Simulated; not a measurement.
Ionisation of the berkelium ion Bk2+, [Rn] 5f9, to [Rn] 5f8 as the strength of local exchange is varied. All-electron calculation, Dirac Kohn-Sham, Slater X-alpha exchange (alpha = 2/3 is LDA exchange), no correlation, spin-unpolarised, spherical densities, finite nucleus; open shells are shared between the two j in proportion to 2j + 1; Fermi nuclear charge, rms radius 5.82 fm (estimated from 0.836 A^(1/3) + 0.57 fm). Program: a radial shooting solver on a logarithmic mesh with Libxc functionals.

| alpha | E(Bk2+) (hartree) | exchange (hartree) | IE (eV) | -e of the level emptied (eV) | <r> of it (bohr) |
|---|---|---|---|---|---|
| 0.637 | -32149.9631 | -479.3981 | 22.323 | 14.963 (5f7/2) | 1.269 |
| 0.667 | -32172.5490 | -502.3477 | 22.981 | 15.536 (5f7/2) | 1.258 |
| 0.824 | -32291.0215 | -622.9905 | 26.606 | 18.740 (5f7/2) | 1.210 |
| 0.896 | -32345.5055 | -678.6197 | 28.366 | 20.319 (5f7/2) | 1.190 |
| 0.973 | -32403.8792 | -738.3223 | 30.312 | 22.079 (5f7/2) | 1.170 |
| 0.974 | -32404.6380 | -739.0990 | 30.338 | 22.103 (5f7/2) | 1.170 |
| 0.998 | -32422.8552 | -757.7528 | 30.958 | 22.666 (5f7/2) | 1.164 |

NIST Atomic Spectra Database: 21.6 +/- 0.4 eV (semi-empirical). The central value is not met in this range of alpha. Spin polarisation and multiplet splitting are left out, so open shells lie too high by an amount that depends on their filling. Sharing an open shell by 2j + 1 raises it above the true ground level by a part of the spin-orbit splitting, which enters the differences from NIST.

Beside tabulated values, note that spin-unpolarised runs miss the spin-polarisation part of the exchange energy of open shells.

Run times: 14 timed runs behind this took 0.25 to 0.26 s of wall time each (median 0.26 s), on one thread (processor not recorded).
